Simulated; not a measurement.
Reactions of AlH4NSeSi (`[SeH][SiH]1[NH][AlH]1`).

Calculated with an electronic-structure code (gas phase, PBE0-D4/def2-TZVP geometries, no zero-point term in ΔE). CBS: MP2 limit from def2 TZ/QZ plus the TZ coupled-cluster correction, frozen cores. This one scheme is used for every species, atoms too. Functionals use def2-TZVPP. B3LYP here is the variant with VWN-RPA as its local correlation; programs differ in this. Open shells (•) are unrestricted, without spin–orbit coupling. Spin–orbit coupling would lower the free atoms: a little for Al, Si; clearly for Se. For Br, Ge, Se outer-core shells are correlated without core-valence functions, so the limit isn't a true one: a few kJ/mol of doubt a bond, and 10 to 20 or more in all where bonds break to atoms. Scalar relativity is left out up to krypton. One conformer a species, not always the lowest.

```tsv
reaction	ωB97M-V (kJ/mol)	r2SCAN-D4 (kJ/mol)	B3LYP-D4 (kJ/mol)	MP2/CBS(def2) (kJ/mol)	CCSD(T)/CBS(def2) (kJ/mol)
`[SeH][SiH]1[NH][AlH]1` + `C[O][AlH2]` → `C[O][AlH][SeH]` + `[NH]1[AlH][SiH2]1`	-47	-49	-46	-46	-49
`[SeH][SiH]1[NH][AlH]1` + HBr → `Br[SiH]1[NH][AlH]1` + H₂Se	-37	-34	-35	-33	-33
`[SeH][SiH]1[NH][AlH]1` + `[F][GeH]([F])[Cl]` → `[F][Ge]([F])([Cl])[SeH]` + `[NH]1[AlH][SiH2]1`	20	21	18	26	24
`[SeH][SiH]1[NH][AlH]1` + CH₄ → `C[SiH]1[NH][AlH]1` + H₂Se	80	86	85	91	85
`[SeH][SiH]1[NH][AlH]1` + `[BH2][AlH][OH]` → `[OH][AlH][BH][SeH]` + `[NH]1[AlH][SiH2]1`	-34	-41	-35	-34	-36
`[SeH][SiH]1[NH][AlH]1` + H₂O → `O[SiH]1[NH][AlH]1` + H₂Se	-28	-25	-27	-15	-20
`[SeH][SiH]1[NH][AlH]1` + H₂Se → `[SeH][SeH]` + `[NH]1[AlH][SiH2]1`	76	78	70	86	81
`[SeH][SiH]1[NH][AlH]1` + `BC=C` → `C=CB[SeH]` + `[NH]1[AlH][SiH2]1`	-13	-18	-14	-11	-14
`[SeH][SiH]1[NH][AlH]1` + `Cl[CH2][GeH3]` → `Cl[CH2][GeH2][SeH]` + `[NH]1[AlH][SiH2]1`	17	20	16	21	20
`[SeH][SiH]1[NH][AlH]1` → Al• + 4 H• + N• + Se• + Si•	2332	2342	2323	2371	2342
```

Largest T1 diagnostic: 0.018, for Al•.

Wall-clock times of runs on species here (2 to 10 atoms): PBE0-D4/def2-TZVPP single point (20 runs), 0.2 to 4.4 s each; B3LYP-D4/def2-TZVPP single point (20 runs), 0.25 to 6.5 s each; B97M-V/def2-TZVPP single point (18 runs), 0.55 to 12 s each; wB97M-V/def2-TZVPP single point (20 runs), 0.55 to 16 s each; CCSD(T)/def2-TZVPP single point (20 runs), 0.3 s to 4.3 min each; PBE0-D4/def2-TZVP vibrational analysis (18 runs), 0.8 s to 2.3 min each. They ran on 2 to 4 threads of various AMD EPYC, Arm Neoverse and Intel Xeon processors (where recorded). Some hosts were shared, and the program was a development build.
